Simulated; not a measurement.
Values are calculated unless marked as measured or tabulated.
Tb3+, 62 electrons, occupied as [Kr] 4d10 4f8 5s2 5p5.5 6p0.5 (fractional occupations, a model configuration).

Code: a radial shooting solver on a logarithmic mesh with Libxc functionals. Model: Dirac Kohn-Sham, XLYP, spin-unpolarised, spherical densities, finite nucleus; open shells fill j = l - 1/2 first; Fermi nuclear charge, rms radius 5.06 fm.

Energy parts (eV):
part                      energy
total                 -318848.02
kinetic                348688.56
electron-nucleus      -782700.70
Hartree                122176.31
exchange-correlation    -7012.19

Orbitals (lengths in bohr, moments of r in powers of bohr; r(90%) holds 90 % of the orbital's charge):
\begin{tabular}{lrrrrrr}
orbital & occ. & eigenvalue (eV) & <r> & r(90%) & <r^2> & <r^4> \\ \hline
1s1/2 & 2 & -51840.20 & 0.02151 & 0.0389 & 0.0006316 & 1.063e-06 \\
2s1/2 & 2 & -8618.690 & 0.09095 & 0.142 & 0.009828 & 0.0001675 \\
2p1/2 & 2 & -8193.029 & 0.07588 & 0.125 & 0.007123 & 0.0001033 \\
2p3/2 & 4 & -7446.128 & 0.08283 & 0.134 & 0.008353 & 0.0001370 \\
3s1/2 & 2 & -1939.229 & 0.2390 & 0.351 & 0.06539 & 0.006469 \\
3p1/2 & 2 & -1753.957 & 0.2286 & 0.344 & 0.06080 & 0.005860 \\
3p3/2 & 4 & -1599.809 & 0.2418 & 0.362 & 0.06781 & 0.007235 \\
3d3/2 & 4 & -1280.266 & 0.2141 & 0.334 & 0.05395 & 0.005197 \\
3d5/2 & 6 & -1246.636 & 0.2182 & 0.340 & 0.05590 & 0.005547 \\
4s1/2 & 2 & -412.3646 & 0.5410 & 0.777 & 0.3305 & 0.1590 \\
4p1/2 & 2 & -339.7310 & 0.5521 & 0.804 & 0.3470 & 0.1802 \\
4p3/2 & 4 & -305.2876 & 0.5821 & 0.847 & 0.3855 & 0.2225 \\
4d3/2 & 4 & -185.5646 & 0.6157 & 0.925 & 0.4400 & 0.3152 \\
4d5/2 & 6 & -179.3240 & 0.6263 & 0.941 & 0.4551 & 0.3374 \\
5s1/2 & 2 & -79.1700 & 1.293 & 1.86 & 1.877 & 5.160 \\
5p1/2 & 2 & -58.7598 & 1.433 & 2.09 & 2.321 & 8.146 \\
5p3/2 & 3.5 & -53.8160 & 1.519 & 2.21 & 2.607 & 10.27 \\
4f5/2 & 6 & -37.5883 & 0.8174 & 1.39 & 0.8602 & 1.889 \\
4f7/2 & 2 & -36.7336 & 0.8283 & 1.41 & 0.8847 & 2.009 \\
6p1/2 & 0.5 & -19.4928 & 3.477 & 4.94 & 13.48 & 257.1 \\
6p3/2 & 0 & -18.6097 & 3.629 & 5.15 & 14.68 & 303.3 \\
\end{tabular}

The highest occupied level is 6p1/2 at -19.493 eV. Summed over all electrons, <r^2> = 39.72 bohr^2, which gives a Langevin (diamagnetic) susceptibility term of -31.5 x 10^-6 cm^3/mol. The electron density at the nucleus is 6.871e+05 e/bohr^3.

Cost: the calculation behind this needed 0.23 s of wall time on one thread (processor not recorded).
